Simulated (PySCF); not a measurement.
# Computed spin Hamiltonian

Species: C₅H₂F₃O (doublet state).
Structure used (GFN2-xTB), in Å, numbered top down from 1:
```xyz
11
C5H2F3O angstrom
O     -1.748    0.158    2.411
C     -1.034   -0.378    1.464
C     -0.589   -1.469    0.835
C     -0.161   -0.154    0.357
C      0.520    0.681   -0.468
F      0.392    2.022   -0.234
C      1.326    0.323   -1.530
F      1.986    1.168   -2.318
F      1.540   -0.954   -1.865
H     -1.697    1.126    2.397
H     -0.530   -2.519    0.711
```

The hyperfine couplings belong to this conformer and change with its torsions.

Identity: `O[C]1C=C1C(F)=C(F)F` [radical].

The calculation used PySCF 2.14.0, UKS B3LYP, pcH-1 on C F H O, non-relativistic, mean-field spin-orbit, GIAO. One conformer (not necessarily the lowest) at the GFN2-xTB geometry, without solvent, vibrations or thermal averaging. A GFN2-xTB geometry isn't a minimum of the functional, and hyperfine couplings can be far from their values at a DFT geometry. The SCF solution wasn't tested for stability. ⟨S²⟩ is 0.776 where a pure state has 0.75.

* g1, g2, g3: 2.00195, 2.00356, 2.00418
* g_iso: 2.00323
* Form of g: rhombic: the two nearest values differ by 28 % of g3 − g1
* ⟨S²⟩: 0.7759 (exact 0.7500)

Isotropic coupling and dipolar principal values T1 to T3, in mT (MHz turned into mT with g_iso):

| atom | isotope | a_iso | T1 | T2 | T3 | Mulliken spin population |
| --- | --- | --- | --- | --- | --- | --- |
| O1 | 17O | 0.10 | -0.10 | -0.06 | 0.16 | -0.01 |
| C2 | 13C | -0.88 | -0.28 | 0.03 | 0.25 | -0.08 |
| C3 | 13C | 0.65 | -0.87 | -0.81 | 1.68 | 0.27 |
| C4 | 13C | 1.44 | -1.42 | -1.34 | 2.76 | 0.42 |
| C5 | 13C | -2.10 | -0.91 | 0.39 | 0.52 | -0.18 |
| F6 | 19F | -0.90 | -1.94 | 0.61 | 1.33 | -0.01 |
| C7 | 13C | 2.60 | -2.17 | -2.11 | 4.28 | 0.54 |
| F8 | 19F | 3.44 | -5.88 | -4.66 | 10.54 | 0.03 |
| F9 | 19F | 3.10 | -5.25 | -3.95 | 9.21 | 0.03 |
| H10 | 1H | -0.04 | -0.09 | -0.03 | 0.11 | 0.00 |
| H11 | 1H | -0.90 | -0.44 | 0.01 | 0.43 | -0.01 |

The largest Mulliken spin populations are on C7 (+0.54), C4 (+0.42), C3 (+0.27) and C5 (-0.18). Three atoms exceed +0.15. The angles at C7 add up to 360.0°, so it is planar.

C2, the radical centre as drawn in `O[C]1C=C1C(F)=C(F)F`, holds a spin population of -0.08 out of 1.

Axes: g1 is normal to the molecular plane, g2 points within 8° of the C7–F8 bond and g3 points within 13° of the C2–C3 bond.

Under fast tumbling the dipolar parts average out, and these isotropic splittings remain: 1 × 19F (F8, I = 1/2, 2 lines) with 3.44 mT, 1 × 19F (F9, I = 1/2, 2 lines) with 3.10 mT, 1 × 1H (H11, I = 1/2, 2 lines) with 0.90 mT, 1 × 19F (F6, I = 1/2, 2 lines) with 0.90 mT and 1 × 1H (H10, I = 1/2, 2 lines) with 0.04 mT.

The 13C coupling of C7 (72.8 MHz) shows only in satellite lines or after enrichment, since that isotope makes up about 1.07 % of natural carbon.

β density exceeds α density at some nuclei, such as C5 (-0.0525), C2 (-0.0219) and F6 (-0.0060), spin density in bohr⁻³. In a single determinant that takes different orbitals for the two spins, that is spin polarisation.

Cost: the PySCF run behind this (11 atoms in its input) took 55 s of wall time on one thread of Arm Neoverse V1, with a peak memory of 0.91 GiB. The host was shared, so the time is rough.
